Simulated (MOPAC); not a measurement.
MOPAC input (PM7):

```
PM7 FORCE THERMO(298,298) PRECISE LET GEO-OK AUX(PRECISION=9) THREADS=1
H4BN

B    -0.74253117 1    0.03089080 1   -0.00395292 1
N     0.62231292 1   -0.02589026 1    0.00331291 1
H    -1.49900093 1   -0.87777531 1   -0.02419824 1
H    -1.42109041 1    0.99925189 1    0.00865284 1
H     1.22223897 1    0.77241897 1    0.02070876 1
H     1.15401236 1   -0.87126864 1   -0.00805850 1
```

Output:

```
 *******************************************************************************
 **                                                                           **
 **                              MOPAC v23.2.5                                **
 **                                                                           **
 *******************************************************************************
 ** MOPAC's Digital Object Identifier: https://doi.org/10.5281/zenodo.6511958 **
 **                                                                           **
 ** Please cite the open-source release paper for use of this MOPAC version:  **
 ** J. E. Moussa and J. J. P. Stewart (2026)                                  **
 ** MOPAC: An open-source semiempirical molecular orbital program             **
 ** J. Open Source Softw., 11(119), 8025, https://doi.org/10.21105/joss.08025 **
 *******************************************************************************

                              PM7 CALCULATION RESULTS

 *******************************************************************************
 *  PM7        - The PM7 Hamiltonian to be used
 *  GEO-OK     - OVERRIDE INTERATOMIC DISTANCE AND OTHER SAFETY CHECKS
 *  LET        - OVERRIDE SOME SAFETY CHECKS
 *  PRECISE    - TIGHTER CRITERIA TO BE USED
 *  FORCE      - FORCE CALCULATION SPECIFIED
 *  AUX        - OUTPUT AUXILIARY INFORMATION
 *  THERMO     - THERMODYNAMIC QUANTITIES TO BE CALCULATED
 *******************************************************************************
PM7 FORCE THERMO(298,298) PRECISE LET GEO-OK AUX(PRECISION=9) THREADS=1
 H4BN

   ATOM   CHEMICAL          X               Y               Z
  NUMBER   SYMBOL      (ANGSTROMS)     (ANGSTROMS)     (ANGSTROMS)

     1       B         -0.74253117  *   0.03089080  *  -0.00395292  *
     2       N          0.62231292  *  -0.02589026  *   0.00331291  *
     3       H         -1.49900093  *  -0.87777531  *  -0.02419824  *
     4       H         -1.42109041  *   0.99925189  *   0.00865284  *
     5       H          1.22223897  *   0.77241897  *   0.02070876  *
     6       H          1.15401236  *  -0.87126864  *  -0.00805850  *

          CARTESIAN COORDINATES

    NO.       ATOM           X           Y           Z

     1         B         -0.7425      0.0309     -0.0040
     2         N          0.6223     -0.0259      0.0033
     3         H         -1.4990     -0.8778     -0.0242
     4         H         -1.4211      0.9993      0.0087
     5         H          1.2222      0.7724      0.0207
     6         H          1.1540     -0.8713     -0.0081

 General Reference for PM7:
 "Optimization of Parameters for Semiempirical Methods VI: More Modifications to the
 NDDO Approximations and Re-optimization of Parameters", J. J. P. Stewart, J. Mol. Mod., 1:32, 19 (2013)
 https://link.springer.com/article/10.1007/s00894-012-1667-x

           Empirical Formula: H4 N B  =     6 atoms

      MOLECULAR POINT GROUP   :   C2v

      RHF CALCULATION, NO. OF DOUBLY OCCUPIED LEVELS = 6

          HEAT OF FORMATION =     -19.700990 KCALS/MOLE
[...]
 TRAVEL (Ang.)       0.1025         B 1 -- H 4         +16.6% ( 62.0%)     23.6%
 REDUCED MASS        5.0496         N 2 -- H 5          +9.7% ( 47.5%)     33.9%
 EFFECTIVE MASS     12.2698
 FORCE CONSTANT      4.8034

 VIBRATION          8    3A1         ATOM PAIR     ENERGY CONTRIBUTION    RADIAL
 FREQUENCY          1675.40         N 2 -- H 6         +47.9% ( 60.3%)      2.6%
 TRANSITION DIPOLE   0.5358         N 2 -- H 5         +47.9% ( 60.3%)      2.6%
 TRAVEL (Ang.)       0.2786         B 1 -- N 2          +4.2% ( 17.8%)    100.0%
 REDUCED MASS        0.5186
 EFFECTIVE MASS      1.6997
 FORCE CONSTANT      0.8576

 VIBRATION          9    4A1         ATOM PAIR     ENERGY CONTRIBUTION    RADIAL
 FREQUENCY          2642.60         B 1 -- H 3         +49.1% ( 70.6%)     93.7%
 TRANSITION DIPOLE   0.0581         B 1 -- H 4         +49.1% ( 70.6%)     93.7%
 TRAVEL (Ang.)       0.2291         B 1 -- N 2          +1.5% ( 12.2%)    100.0%
 REDUCED MASS        0.4861         N 2 -- H 5          +0.2% (  4.3%)     99.6%
 EFFECTIVE MASS      1.4126
 FORCE CONSTANT      1.9999

 VIBRATION         10    3B2         ATOM PAIR     ENERGY CONTRIBUTION    RADIAL
 FREQUENCY          2642.71         B 1 -- H 4         +49.0% ( 71.3%)     97.0%
 TRANSITION DIPOLE   0.5576         B 1 -- H 3         +49.0% ( 71.3%)     97.0%
 TRAVEL (Ang.)       0.2257         B 1 -- N 2          +1.2% ( 11.0%)      0.0%
 REDUCED MASS        0.5009         N 2 -- H 6          +0.4% (  6.5%)     97.6%
 EFFECTIVE MASS      1.4977
 FORCE CONSTANT      2.0612

 VIBRATION         11    4B2         ATOM PAIR     ENERGY CONTRIBUTION    RADIAL
 FREQUENCY          2778.16         N 2 -- H 5         +49.3% ( 71.9%)     98.2%
 TRANSITION DIPOLE   0.9539         N 2 -- H 6         +49.3% ( 71.9%)     98.2%
 TRAVEL (Ang.)       0.2195         B 1 -- N 2          +0.7% (  8.8%)      0.0%
 REDUCED MASS        0.5039         B 1 -- H 3          +0.3% (  5.8%)     93.5%
 EFFECTIVE MASS      1.4895
 FORCE CONSTANT      2.2914

 VIBRATION         12    5A1         ATOM PAIR     ENERGY CONTRIBUTION    RADIAL
 FREQUENCY          2833.78         N 2 -- H 5         +49.6% ( 69.2%)     97.6%
 TRANSITION DIPOLE   0.8598         N 2 -- H 6         +49.6% ( 69.2%)     97.6%
 TRAVEL (Ang.)       0.2220         B 1 -- N 2          +0.4% (  6.2%)    100.0%
 REDUCED MASS        0.4829         B 1 -- H 4          +0.2% (  3.9%)     77.7%
 EFFECTIVE MASS      1.2254
 FORCE CONSTANT      2.2847

      SYMMETRY NUMBER FOR POINT-GROUP C2v =  2

          SYSTEM IS A GROUND STATE

 H4BN

          MOLECULE IS NOT LINEAR

          THERE ARE 12 GENUINE VIBRATIONS IN THIS SYSTEM
          THIS THERMODYNAMICS CALCULATION IS LIMITED TO
          MOLECULES WHICH HAVE NO INTERNAL ROTATIONS

                    CALCULATED THERMODYNAMIC PROPERTIES
                                          *
   TEMP. (K)   PARTITION FUNCTION   H.O.F.    ENTHALPY  HEAT CAPACITY ENTROPY
                                   KCAL/MOL   CAL/MOLE    CAL/K/MOL  CAL/K/MOL

 298.00  VIB.     0.1109D+01                   250.5757     3.5362     1.0459
         ROT.     0.1358D+04                   888.2803     2.9808    17.3161
         INT.     0.1506D+04                  1138.8560     6.5170    18.3620
         TRA.     0.1498D+27                  1480.4672     4.9680    36.0103
         TOT.                      -19.701    2619.3231    11.4850    54.3723

   *: NOTE: HEATS OF FORMATION ARE RELATIVE TO THE
            ELEMENTS IN THEIR STANDARD STATE AT 298K
              (=  Standard Enthalpy of Formation).

            Hvib:  Zero-point energy is not included.
                   frequencies of less than zero cm-1 are not included.
            Hrot = (3/2)RT
            Htra = (3/2)RT + pV = (5/2)RT

            Heat capacity is Cp, not Cv

          For more information, see: HTTP://OpenMOPAC.net/Manual/thermochemistry.html

           FORCE CONSTANT IN CARTESIAN COORDINATES (Millidynes/A)

    ATOM   CHEMICAL       X               Y               Z
   NUMBER   SYMBOL  FORCE CONSTANT  FORCE CONSTANT  FORCE CONSTANT

      1       B        8.732729        5.736509        1.290131
      2       N        9.360405        6.714606        1.421502
      3       H        1.744505        2.453561        0.224628
      4       H        1.744513        2.453553        0.224628
      5       H        2.147149        3.289523        0.287059
      6       H        2.147157        3.289516        0.287059

 **********************
 *                    *
 * JOB ENDED NORMALLY *
 *                    *
 **********************

 == MOPAC DONE ==
```
